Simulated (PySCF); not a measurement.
PySCF input:

```python
from pyscf import gto, scf, dft

mol = gto.M(
    atom='''
    C     1.39029172    0.60540425   -0.99050038
    Si   -0.07665276   -0.11884377   -0.03444433
    O    -0.77155695   -1.40943049   -0.56885293
    O    -1.12664399    1.21745901    0.07024429
    O     0.57383275   -0.30194342    1.52840228
    H     1.09233027    0.87291274   -2.00794995
    H     1.77634366    1.50590952   -0.50237936
    H     2.20490130   -0.12118678   -1.05392083
    H    -2.01083176    0.87865130   -0.09959596
    H     0.26359042   -1.15358031    1.85071996
    ''',
    basis='def2-tzvpd',
    charge=-1,
    spin=0,
    verbose=4,
)

mf = dft.RKS(mol, xc='m062x').density_fit(auxbasis='def2-universal-jkfit')
mf.grids.level = 4
mf.conv_tol = 1e-9
mf.max_cycle = 100
mf.max_memory = 1500
mf.kernel()
if not mf.converged:
    mf = mf.newton()
    mf.kernel(mf.make_rdm1())
mf.analyze()
```

### Question
Predict the final energy.

### Answer
-556.49665 Eh (M06-2X/def2-TZVPD).
